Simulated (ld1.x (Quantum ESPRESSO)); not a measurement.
## PBE TM dataset for curium, scalar-relativistic all-electron reference.

* Element: Cm (Z = 96)
* Generator: ld1.x (Quantum ESPRESSO) 7.5
* Type: norm-conserving Troullier–Martins (Kleinman–Bylander form)
* Functional: PBE
* Relativity: scalar-relativistic
* Frozen core: [Xe] 4f14 5d10
* Valence charge: 18
* Reference configuration: 5f7 6s2 6p6 6d0 7s0 7p0 (charge +3)
* Partial waves: 6p (bound): rc 2.50 bohr; 6d (bound, empty): rc 3.50 bohr; 5f (bound): rc 1.35 bohr; 6s (bound): rc 1.50 bohr
* Local potential: the s channel
* Core correction: none

All-electron outer shells of the reference configuration (PBE, scalar-relativistic, ld1.x):

```tsv
shell	level (eV)	outermost node (bohr)	outermost maximum (bohr)
5p	-271.47	0.38	0.65
5d	-145.05	0.40	0.73
6s	-80.10	0.72	1.23
6p	-49.65	0.82	1.47
5f	-30.70	0.40	0.91
7s	-23.27	1.58	2.85
6d	-23.11	0.97	2.04
7p	-16.62	1.95	3.57
```

What the tests gave:

- Cutoffs needed: 140 Ry and 160 Ry (the cutoffs (Ry, on a coarse ladder) from which the occupation-weighted sum of valence levels, in a spherical-Bessel basis at the reference potential, stays within 10 and 1 mRy of its value at 400 Ry)
- Ghost test: no extra level below or beside the all-electron valence levels (p, d, f, s tested) (spherical-Bessel basis up to 400 Ry, 20 bohr box)
- Largest excitation error: +206 meV (all-electron minus pseudo) for 5f7 6s2 6p6 6d1 7s2 7p0, out of 7 test configurations

Generation and tests took about 2.1 s on one core of a shared server CPU.
